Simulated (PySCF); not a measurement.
An EPR property job and its printed output. Input:

```
{"job": {"kind": "epr", "basis": "pcH-1"}, "charge": 0, "multiplicity": 2}
C     -0.531184     2.772604    -0.478686
C      0.067179     1.728014    -0.442374
C      0.835376     0.558123    -0.438838
C      2.128974     0.473909    -0.871531
C      2.549480    -0.881121    -0.705467
C      1.591472    -1.652424    -0.191992
C      0.420316    -0.780947     0.022289
C     -0.736175    -1.202644     0.547841
C     -1.953283    -0.392567     0.804652
H     -1.081555     3.665448    -0.494259
H      2.724284     1.277163    -1.263303
H      1.604283    -2.698063     0.042262
H     -0.811403    -2.248204     0.826482
H     -2.201540    -0.433693     1.865892
H     -2.796624    -0.818438     0.260016
H     -1.817200     0.641783     0.505605
```

The calculation used PySCF, UKS B3LYP, pcH-1 on C H, non-relativistic, mean-field spin-orbit, GIAO. Geometry: GFN2-xTB; no solvent, vibrations or thermal averaging. A GFN2-xTB geometry isn't a minimum of the functional, and hyperfine couplings can be far from their values at a DFT geometry.

Output of the driver script. Atoms in this output count from 0.

```
UKS, coarse grid
  cycle   1  E = -346.93099381  |g| = 3.32e-01
  cycle   2  E = -346.93909635  |g| = 3.14e-01
  cycle   3  E = -346.98844801  |g| = 6.93e-02
  cycle   4  E = -346.98963878  |g| = 4.95e-02
  cycle   5  E = -346.99087025  |g| = 1.52e-02
  cycle   6  E = -346.99100048  |g| = 6.72e-03
  cycle   7  E = -346.99103854  |g| = 2.70e-03
  cycle   8  E = -346.99105335  |g| = 1.70e-03
  cycle   9  E = -346.99106166  |g| = 1.32e-03
  cycle  10  E = -346.99106545  |g| = 8.71e-04
UKS, final grid
  cycle   1  E = -346.99104761  |g| = 1.59e-03
  cycle   2  E = -346.99104280  |g| = 3.54e-03
  cycle   3  E = -346.99104967  |g| = 2.96e-04
  cycle   4  E = -346.99104992  |g| = 2.56e-04
  cycle   5  E = -346.99105033  |g| = 1.82e-04
  cycle   6  E = -346.99105038  |g| = 5.27e-05
  cycle   7  E = -346.99105038  |g| = 3.23e-05
  cycle   8  E = -346.99105038  |g| = 1.64e-05
E = -346.99105038 Eh   <S^2> = 0.7634 (exact 0.7500)
g shifts (ppm)      1          2          3
  rmc          -167       -167       -167
  gc             25         16        -47
  oz_so        -562        -42        641
  total        -703       -192        428
hyperfine (MHz)  atom isotope    a_iso     a_fc   dipolar eigenvalues
    0   13C       3.12       3.12     -2.10      0.91      1.19
    1   13C       3.32       3.32     -1.47     -1.41      2.88
    2   13C      44.33      44.33     -4.86      1.13      3.73
    3   13C      40.38      40.38    -11.42     -4.24     15.66
    4   13C     458.61     458.61    -79.77    -57.30    137.07
    5   13C      24.14      24.14    -22.81      1.38     21.43
    6   13C      64.49      64.49     -6.35     -2.82      9.17
    7   13C       2.28       2.28     -7.56      1.94      5.62
    8   13C       5.13       5.13     -0.76     -0.46      1.22
    9    1H      -2.13      -2.13     -0.95     -0.92      1.87
   10    1H      15.74      15.74     -6.62     -5.38     12.00
   11    1H      36.90      36.90     -6.51     -4.92     11.43
   12    1H       4.09       4.09     -1.84     -1.41      3.24
   13    1H      -4.35      -4.35     -0.53     -0.30      0.83
   14    1H      -4.45      -4.45     -0.53     -0.31      0.84
   15    1H      -0.03      -0.03     -0.93     -0.47      1.40
```

|g| in the SCF lines is the orbital gradient. In the g block, columns 1 to 3 are the principal axes in rising order; rmc is the relativistic mass correction, gc the gauge correction and oz_so the orbital-Zeeman/spin–orbit term. a_fc is the Fermi-contact part of a_iso, here all of it, since this run has no spin–orbit term in the hyperfine coupling.

Q: What does the output say about convergence, stability and spin contamination?

A: The SCF converged after 18 cycles in all, 10 of them on the coarse grid; no stability test was run. The unrestricted determinant has ⟨S²⟩ = 0.7634 (exact 0.7500), so spin contamination is small.

Q: What are the principal g values and g_iso?

A: Adding the total shifts to 2.002319 gives 2.00162, 2.00213, 2.00275; their mean shift is -156 ppm, so g_iso = 2.00216.

Q: Which couplings shape the isotropic spectrum at natural abundance (0.05 mT or more)? Keep the log's numbering.

A: atom 11 (1H, I = 1/2): 36.9 MHz = 1.32 mT in magnitude, a 1:1 doublet; atom 10 (1H, I = 1/2): 15.7 MHz = 0.56 mT in magnitude, a 1:1 doublet; atom 12 (1H, I = 1/2): 4.1 MHz = 0.15 mT in magnitude, a 1:1 doublet; atoms 13, 14, 15 (1H, I = 1/2): mean -2.9 MHz = 0.11 mT in magnitude, a 1:3:3:1 quartet; atom 9 (1H, I = 1/2): -2.1 MHz = 0.08 mT in magnitude, a 1:1 doublet. Together 64 lines to first order. Means are taken over nuclei equivalent by connectivity, which assumes that they swap fast.

Q: What are the principal values of the full tensor of atom 4 (13C)?

A: a_iso plus each dipolar eigenvalue: 378.84, 401.30, 595.68 MHz.

The species is `C#CC1=C[C]=C/C1=C/C` [radical]. The run used 295 basis functions and 6 iterations of the response equations.
Labels such as C1 count atoms from 1, the log's own numbers from 0.

Timing: the PySCF run behind this (16 atoms in its input) needed 2.2 min of wall time on one thread of AMD EPYC, with a peak memory of 0.96 GiB. The host was shared with other jobs.
